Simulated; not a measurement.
Species: Pa I. Configuration: [Rn] 5f2 6d1 7s2. Calculated with a radial shooting solver on a logarithmic mesh with Libxc functionals: scalar-relativistic Kohn-Sham, PBE, spin-unpolarised, spherical densities, finite nucleus; Fermi nuclear charge, rms radius 5.6995 fm; hard spherical wall at 2.5 bohr.

Unscreened Slater integrals over Kohn-Sham orbitals (hartree). Empty in this configuration: 6f.

integral,value
"F0(7s,7s)",0.58023
"F0(7s,6d)",0.57138
"G2(7s,6d)",0.12058
"F0(7s,5f)",0.62737
"G3(7s,5f)",0.095172
"F0(7s,6p)",0.57938
"G1(7s,6p)",0.081844
"F0(7s,6f)",0.59912
"G3(7s,6f)",0.16116
"F0(6d,6d)",0.57169
"F2(6d,6d)",0.31516
"F4(6d,6d)",0.22817
"F0(6d,5f)",0.61673
"F2(6d,5f)",0.29701
"F4(6d,5f)",0.18875
"G1(6d,5f)",0.15853
"G3(6d,5f)",0.14737
"G5(6d,5f)",0.12256
"F0(6d,6p)",0.57967
"F2(6d,6p)",0.32242
"G1(6d,6p)",0.36770
"G3(6d,6p)",0.24922
"F0(6d,6f)",0.59027
"F2(6d,6f)",0.28304
"F4(6d,6f)",0.19146
"G1(6d,6f)",0.28683
"G3(6d,6f)",0.18727
"G5(6d,6f)",0.14571
"F0(5f,5f)",0.70113
"F2(5f,5f)",0.37573
"F4(5f,5f)",0.25174
"F6(5f,5f)",0.18683
"F0(5f,6p)",0.63098
"F2(5f,6p)",0.32519
"G2(5f,6p)",0.22762
"G4(5f,6p)",0.17737
"F0(5f,6f)",0.65320
"F2(5f,6f)",0.29804
"F4(5f,6f)",0.18451
"F6(5f,6f)",0.13146
"G0(5f,6f)",0.083726
"G2(5f,6f)",0.12709
"G4(5f,6f)",0.11561
"G6(5f,6f)",0.098606
"F0(6p,6p)",0.59166
"F2(6p,6p)",0.34397
"F0(6p,6f)",0.59567
"F2(6p,6f)",0.28125
"G2(6p,6f)",0.14442
"G4(6p,6f)",0.11694
"F0(6f,6f)",0.62763
"F2(6f,6f)",0.29149
"F4(6f,6f)",0.19871
"F6(6f,6f)",0.15456

Derived for the open shells (J is the average intra-shell exchange parameter used in DFT+U). 5f: F4/F2 = 0.670, F6/F2 = 0.497, J = (286 F2 + 195 F4 + 250 F6)/6435 = 0.03159 hartree. 6d: Racah B = F2/49 - 5 F4/441 = 0.003845 hartree, C = 35 F4/441 = 0.01811 hartree, C/B = 4.71, F4/F2 = 0.724, J = (F2 + F4)/14 = 0.03881 hartree.

Time and hardware: the run behind this took 0.16 s of wall time on one thread (processor not recorded).
